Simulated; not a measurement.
Fr3+, configuration [Hg] 6p4. Method: scalar-relativistic Kohn-Sham, r2SCAN, spin-polarised, spherical densities, finite nucleus; open shells are filled with parallel spins first (spin-orbit coupling, left out, can overturn this in heavy ions); meta-GGA in the generalised Kohn-Sham scheme; Fermi nuclear charge, rms radius 5.6951 fm; computed with a radial shooting solver on a logarithmic mesh with Libxc functionals.

Radial electron density D(r) = 4 pi r^2 rho(r):

| r (bohr) | D(r) (e/bohr) | spin D(r) |
|---|---|---|
| 0.001405 | 26.11 | -0.000111 |
| 0.001889 | 37.89 | -0.000140 |
| 0.00254 | 53.38 | -0.000144 |
| 0.003415 | 72.26 | -0.0000570 |
| 0.004592 | 92.79 | 0.000276 |
| 0.006173 | 111.2 | 0.00120 |
| 0.0083 | 122.3 | 0.00339 |
| 0.01116 | 122.0 | 0.00800 |
| 0.01512 | 113.1 | 0.0166 |
| 0.02033 | 109.7 | 0.0288 |
| 0.02734 | 126.8 | 0.0396 |
| 0.03675 | 157.4 | 0.0368 |
| 0.04941 | 166.7 | 0.0131 |
| 0.06644 | 142.5 | -0.00420 |
| 0.08932 | 134.8 | 0.0333 |
| 0.1201 | 158.5 | 0.0735 |
| 0.1615 | 136.9 | 0.0143 |
| 0.2171 | 94.52 | 0.0314 |
| 0.2919 | 108.4 | 0.143 |
| 0.3924 | 94.74 | 0.0104 |
| 0.5276 | 47.81 | 0.144 |
| 0.7093 | 32.93 | 0.339 |
| 0.9536 | 23.89 | -0.0375 |
| 1.282 | 11.73 | 0.411 |
| 1.724 | 6.183 | 1.36 |
| 2.318 | 2.932 | 1.08 |
| 3.116 | 0.7044 | 0.299 |
| 4.189 | 0.06162 | 0.0259 |
| 5.632 | 0.001493 | 0.000545 |

D(r) has 4 maxima, at r = 0.00951, 0.0456, 0.127, 0.321 bohr, and minima at 0.0189, 0.0811, 0.228 bohr, inside which lie 1.86, 10.92, 30.05 electrons.

Run time: the run behind this took 0.4 s (wall time) on one thread (processor not recorded).
